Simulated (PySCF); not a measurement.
Members of one series of related molecules.

All values: PBE0/pcSseg-1 (PySCF) at GFN2-xTB geometries, gas phase, one conformer each.

**Question.** Rank by LUMO energy, highest first.
A. `COc1cc(C)cc(Cl)p1`
B. `COc1cc(C)ccp1`
C. `CC(=O)C1=PC=CC(C)=C1`
D. `c1c(C)cc(OC)pc1OC`
E. `Cc1ccpc(C=O)c1`

**Answer.** D (-0.91 eV), B (-1.16 eV), A (-1.48 eV), C (-2.22 eV), E (-2.44 eV).

**Question.** Rank by HOMO energy, highest first.
A. `Cc1ccpc(C=O)c1`
B. `c1c(pc(cc1C)Cl)OC`
C. `COc1cc(C)ccp1`
D. `COc1cc(C)cc(OC)p1`

**Answer.** D (-6.35 eV), C (-6.48 eV), B (-6.76 eV), A (-7.21 eV).

All values together:

```csv
SMILES,change,formula,μ (D),HOMO (eV),LUMO (eV),lowest IAO charge (e),highest IAO charge (e),lowest Hirshfeld charge (e),highest Hirshfeld charge (e)
COc1cc(C)ccp1,parent,C7H9OP,0.85,-6.48,-1.16,-0.425 (C),+0.245 (P),-0.113 (C),+0.056 (H)
COc1cc(C)cc(Cl)p1,H replaced by Cl,C7H8ClOP,2.30,-6.76,-1.48,-0.424 (C),+0.256 (P),-0.110 (C),+0.059 (H)
CC(=O)c1cc(C)ccp1,OCH3 replaced by COCH3,C8H9OP,2.90,-7.22,-2.22,-0.481 (C),+0.384 (C),-0.229 (O),+0.154 (C)
COc1cc(C)cc(OC)p1,H replaced by OCH3,C8H11O2P,0.64,-6.35,-0.91,-0.423 (C),+0.164 (H),-0.112 (C),+0.056 (H)
Cc1ccpc(C=O)c1,OCH3 replaced by CHO,C7H7OP,5.00,-7.21,-2.44,-0.427 (C),+0.428 (P),-0.225 (O),+0.126 (P)
```

Conformers: `[CH3:1][O:2][c:3]1[cH:4][c:5]([CH3:6])[cH:7][cH:8][p:9]1` with C1–O2–C3–C4 180°; `[CH3:1][O:2][c:3]1[cH:4][c:5]([CH3:6])[cH:7][c:8]([Cl:9])[p:10]1` with C1–O2–C3–C4 180°; `[CH3:1][C:2](=[O:3])[c:4]1[cH:5][c:6]([CH3:7])[cH:8][cH:9][p:10]1` with C1–C2–C4–C5 180°; `[CH3:1][O:2][c:3]1[cH:4][c:5]([CH3:6])[cH:7][c:8]([O:9][CH3:10])[p:11]1` with C1–O2–C3–C4 180°, C7–C8–O9–C10 180°; `[CH3:1][c:2]1[cH:3][cH:4][p:5][c:6]([CH:7]=[O:8])[cH:9]1` with P5–C6–C7–O8 0°.

**Question.** Give the shifts from the parent, `COc1cc(C)ccp1`.

**Answer.** 
| SMILES | change in μ (D) | change in HOMO (eV) | change in LUMO (eV) |
| --- | --- | --- | --- |
| COc1cc(C)cc(Cl)p1 | +1.45 | -0.28 | -0.32 |
| CC(=O)c1cc(C)ccp1 | +2.05 | -0.74 | -1.06 |
| COc1cc(C)cc(OC)p1 | -0.21 | +0.13 | +0.25 |
| Cc1ccpc(C=O)c1 | +4.15 | -0.73 | -1.28 |

Cost: 5 timed runs behind this (PBE0/pcSseg-1 NMR shielding; inputs of 16 to 22 atoms) needed 42 s to 2.4 min of wall time each (median 90 s), on one thread of AMD EPYC 9R14 or Arm Neoverse V1 (where recorded). Some hosts were shared, so the times are rough.
